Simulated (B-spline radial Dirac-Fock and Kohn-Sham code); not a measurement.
## X-ray lines that fill the 2s vacancy in Lr⁴⁺

System: the Lr⁴⁺ ion, configuration 1s2 2s2 2p6 3s2 3p6 3d10 4s2 4p6 4d10 4f14 5s2 5p6 5d10 5f13 6s2 6p6.

Model: a relativistic independent-particle model: LDA orbitals of the hole state, radiative multipoles to third order, Auger rates from the Coulomb interaction with a continuum orbital, Dirac-Fock energies. Program: a radial finite-basis atomic code.

| line | multipole | energy (eV) | width (meV) | share (%) |
| --- | --- | --- | --- | --- |
| L1-L3 | E1 | 7734.2 | 467 | 10.5 |
| L1-M2 | E1 | 22610.2 | 1640 | 36.8 |
| L1-M3 | E1 | 24221.5 | 994 | 22.3 |
| L1-M4 | E2 | 24913.5 | 96.2 | 2.16 |
| L1-M5 | E2 | 25212.3 | 142 | 3.18 |
| L1-N2 | E1 | 28119.2 | 456 | 10.2 |
| L1-N3 | E1 | 28565.9 | 343 | 7.69 |
| L1-N4 | E2 | 28896.9 | 17.9 | 0.401 |
| L1-N5 | E2 | 28974.8 | 28.9 | 0.648 |
| L1-N7 | E3 | – | 0.566 | 0.0127 |
| L1-O2 | E1 | 29663.2 | 124 | 2.79 |
| L1-O3 | E1 | 29779.7 | 95.8 | 2.15 |
| L1-O4 | E2 | 29913.6 | 3.77 | 0.0847 |
| L1-O5 | E2 | 29931.0 | 6.17 | 0.139 |
| L1-P2 | E1 | 30051.6 | 23.1 | 0.519 |
| L1-P3 | E1 | 30072.8 | 16.4 | 0.368 |

The listed lines hold 100.0 % of the radiative rate. A dash stands for an energy that rests on an unreliable hole state. The radiative width is 4.45 eV in the length form and 4.50 eV in the velocity form; the two differ because the transition energies are not eigenvalue differences of the potential that gave the orbitals.

Values without a named source are computed, but for edge energies of neutral atoms, which are taken from tables.
